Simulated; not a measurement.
Reactions of C3H10AlB, SMILES `[BH2][Al]([CH3])[CH2]C`.

Computed with an electronic-structure code on PBE0-D4/def2-TZVP structures; ΔE is electronic, products minus reactants. CBS: MP2 limit from def2 TZ/QZ plus the TZ coupled-cluster correction, frozen cores. This one scheme is used for every species. def2 core potentials past Kr. For As, In, Se outer-core shells are correlated without core-valence functions, which leaves a few kJ/mol of doubt a bond. Scalar relativity is left out up to krypton. One conformer a species, not always the lowest.

Question: Order these by ΔE at CCSD(T)/CBS, lowest first. (An estimate is asked.)
A. `[BH2][Al]([CH3])[CH2]C` + `CS[SiH2]O` → `BO[SiH2]SC` + `C[CH2][AlH][CH3]`
B. `[BH2][Al]([CH3])[CH2]C` + CH₃OH → `BC` + `C[CH2][Al]([CH3])[OH]`
C. `[BH2][Al]([CH3])[CH2]C` + `N[AsH2]` → `CC[AsH]N` + `[BH2][AlH][CH3]`
D. `[BH2][Al]([CH3])[CH2]C` + `CB[SiH2]S` → `BS[SiH2]BC` + `C[CH2][AlH][CH3]`
E. `[BH2][Al]([CH3])[CH2]C` + `B[SeH]` → `B[Se]CC` + `[BH2][AlH][CH3]`
F. `[BH2][Al]([CH3])[CH2]C` + `[AlH2][NH][AlH2]` → `C[N]([AlH2])[AlH2]` + `[BH2][Al]([CH3])[CH3]`
G. `[BH2][Al]([CH3])[CH2]C` + `C=C=N` → `BN=C=C` + `C[CH2][AlH][CH3]`
H. `[BH2][Al]([CH3])[CH2]C` + `F[CH2][InH2]` → `[BH2][InH][CH2]F` + `C[CH2][AlH][CH3]`

Answer: B (-283.4 kJ/mol), A (-166.2 kJ/mol), G (-155.3 kJ/mol), D (-125.8 kJ/mol), H (-26.7 kJ/mol), C (+4.0 kJ/mol), E (+19.9 kJ/mol), F (+39.8 kJ/mol).

Largest T1 diagnostic: 0.017, for `BN=C=C`.

Wall-clock times of runs on species here (5 to 15 atoms): PBE0-D4/def2-TZVP relaxation (21 runs), 6 s to 2.5 min each on 2 to 4 threads, plus one NVIDIA H100 GPU for one of the runs; PBE0-D4/def2-TZVP vibrational analysis (15 runs), 15 s to 3.5 min each on 2 to 4 threads. They ran on various AMD EPYC, Arm Neoverse and Intel Xeon processors (where recorded). Some hosts and some GPUs were shared with other jobs. The program was a development build.
